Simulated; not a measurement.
Be2+, configuration 1s1 2p1 (not the ground configuration).

Method: non-relativistic Kohn-Sham, TPSS, spin-polarised, spherical densities, point nucleus; open shells are filled with parallel spins first; meta-GGA in the generalised Kohn-Sham scheme; computed with a radial shooting solver on a logarithmic mesh with Libxc functionals.

Energy parts (eV):
part                    energy
total                 -249.549
kinetic                249.430
electron-nucleus      -519.238
Hartree                 62.763
exchange-correlation   -42.504

Orbitals (lengths in bohr, moments of r in powers of bohr; r(max) is where P^2 peaks; r(90%) holds 90 % of the orbital's charge):
orbital  occ.  eigenvalue (eV)  r(max)  r(90%)   <r^2>
1s up       1        -174.0398  0.2503   0.677  0.1940
2p up       1         -25.9292   1.263    2.57   3.071

The highest occupied level is 2p up at -25.929 eV. Summed over all electrons, <r^2> = 3.265 bohr^2, which gives a Langevin (diamagnetic) susceptibility term of -2.59 x 10^-6 cm^3/mol. The electron density at the nucleus is 20.22 e/bohr^3. The density falls to 0.001 e/bohr^3 at r = 2.88 bohr. The spin density at the nucleus is 20.22 e/bohr^3 (1s 20.22), a Fermi contact field of 1.06e+03 T. Spin moment in Bohr magnetons: 2. Virial ratio -V/T = 2.00048.

Timing: the calculation behind this took 0.07 s of wall time on one thread (processor not recorded).
